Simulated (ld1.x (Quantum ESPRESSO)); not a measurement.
**PBE TM dataset for Po, scalar-relativistic all-electron reference.**

The input file (ld1.x (Quantum ESPRESSO) 7.5):

```
&input
   title='Po', zed=84., rel=1, dft='PBE', iswitch=3,
   config='[Xe] 4f14 5d10 6s2 6p2',
   nld=4, rlderiv=2.45, eminld=-16.0, emaxld=5.0, deld=0.04
 /
 &inputp
   pseudotype=2, tm=.true., lloc=0,
   nlcc=.true., rcore=0.40,
   file_pseudopw='Po.UPF', file_wfcaegen='ae.wfc', file_wfcncgen='nc.wfc', file_beta='beta', file_chi='chi'
 /
4
6P  2  1   2.00   0.00  2.25  2.25  0.0
5D  3  2  10.00   0.00  1.80  1.80  0.0
4F  4  3  14.00   0.00  0.50  0.50  0.0
6S  1  0   2.00   0.00  1.70  1.70  0.0
 &test
   configts(1)='4f14 5d10 6s2 6p2'
 /
```

Command:

```bash
ld1.x < Po.in > Po.out
```

The program printed (shortened: banner, matrices, multipoles, cross overlaps and the repeated all-electron block are left out):

```
[... start of the log left out ...]
     s(6S/6S) =  1.000000  <r> =   1.9710  <r2> =    4.3513  r(max) =   1.7668
     s(6P/6P) =  1.000000  <r> =   2.4795  <r2> =    6.9163  r(max) =   2.1580

     ------------------------ End of All-electron run ------------------------

     --------------------- Generating NC pseudopotential ---------------------

      Generating local pot.: lloc=0, matching radius rcloc =   1.7000

      Computing core charge for nlcc:

       r > 0.40 : true rho core
       r < 0.40 : rho core = a sin(br)/r    a= 205.85  b=   5.86

      Integrated core pseudo-charge :  30.30

      Wfc   6P  rcut= 2.269  Using Troullier-Martins method

      Wfc   5D  rcut= 1.812  Using Troullier-Martins method

      Wfc   4F  rcut= 0.506  Using Troullier-Martins method

     ------------------- End of pseudopotential generation -------------------

     Computing logarithmic derivative in   2.46072

       Warning: n=4, l=3 expected 0 nodes, found 1
       Setting wfc to zero for this iteration
       (This warning will only be printed once per wavefunction)

 %%%%%%%%%%%%%%%%%%%%%%%%%%%%%%%%%%%%%%%%%%%%%%%%%%%%%%%%%%%%%%%%%%%%%%%%%%%%%%
     Error in routine run_pseudo (1):
     Errors in PS-KS equation
 %%%%%%%%%%%%%%%%%%%%%%%%%%%%%%%%%%%%%%%%%%%%%%%%%%%%%%%%%%%%%%%%%%%%%%%%%%%%%%

     stopping ...
```

The run stopped because the pseudo-atom solver did not find the valence states with the expected number of nodes, which is the usual sign of a ghost state.

The run took about 0.57 s on one core of a shared server CPU.
